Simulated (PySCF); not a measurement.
Working out the ionisation energy of Po⁺

Po⁺ [Xe] 4f14 5d10 6s2 6p3 (4S) → Po²⁺ [Xe] 4f14 5d10 6s2 6p2 (3P). Computed with PySCF 2.14 in aug-cc-pwCVDZ-PP with ECP60MDF, with scalar relativity through the core potential. Frozen: nothing. Energies in hartree (1 hartree = 27.21139 eV):

```json
{"part": "UHF", "Po⁺ (lower)": "-236.454651", "Po²⁺ (upper)": "-235.812892"}
{"part": "CCSD correlation", "Po⁺ (lower)": "-0.432569", "Po²⁺ (upper)": "-0.420815"}
{"part": "(T)", "Po⁺ (lower)": "-0.006174", "Po²⁺ (upper)": "-0.005874"}
```

Problem. What does Hartree-Fock give?

Solution. (-235.812892) − (-236.454651) = 0.641759 hartree = 17.463 eV.

Problem. What do CCSD and CCSD(T) give?

Solution. The CCSD correlation energies differ by 0.011754 hartree = 0.320 eV and the triples by 0.000300 hartree = 0.008 eV, so CCSD gives 17.783 eV and CCSD(T) 17.791 eV.

Reference: 19.3 ± 1.7 eV (semi-empirical (NIST evaluation); NIST Atomic Spectra Database, ionization energies), between the lowest levels; spin-orbit coupling is absent from the calculation.

A double-zeta basis recovers only part of the correlation energy.

What remains against the reference includes basis incompleteness and higher excitations.
